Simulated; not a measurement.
A made-up structure of C2H2BS, doublet:

| atom | x (Å) | y (Å) | z (Å) |
| --- | --- | --- | --- |
| C1 | -0.4478 | 1.1478 | 0.0964 |
| B2 | 0.5730 | -1.4686 | -0.1233 |
| C3 | 0.0615 | -0.1576 | -0.0132 |
| S4 | 1.2580 | -3.2240 | -0.2705 |
| H5 | -1.4527 | 1.4119 | -0.2191 |
| H6 | 0.1331 | 1.9701 | 0.5029 |

It is relaxed with PBE-D4/def2-SVP and then PBE0-D4/def2-TZVP. Atoms count as bonded within 1.22 times the sum of their covalent radii (H–H: 0.88 Å). The end point is not checked to be a true minimum.

Question: Does its bonding change? (A judgement: the text doesn't fix the answer.)

Answer: Computed: No: no bond forms or breaks.

Where it ends: The first stage lowers the energy by 0.98 eV in 7 steps. It ends as C₂H₂BS ([CH2][C][B][S]):
C1  (-0.416, 1.067, 0.090)
B2  (0.575, -1.474, -0.124)
C3  (0.054, -0.139, -0.012)
S4  (1.163, -2.979, -0.250)
H5  (-1.428, 1.320, -0.231)
H6  (0.177, 1.885, 0.500)
(Å)

Labels in which every atom is bracketed show which atoms are joined, not bond orders.

For scale, one of the runs: PBE0-D4/def2-TZVP relaxation, 142 basis functions, launched by `dft run in.yaml --threads 2 --pin off --events-out ev --progress --plain --max-ram 4352MiB`. The run took about 26 s on 2 CPU threads of an Arm Neoverse V1 (shared host).
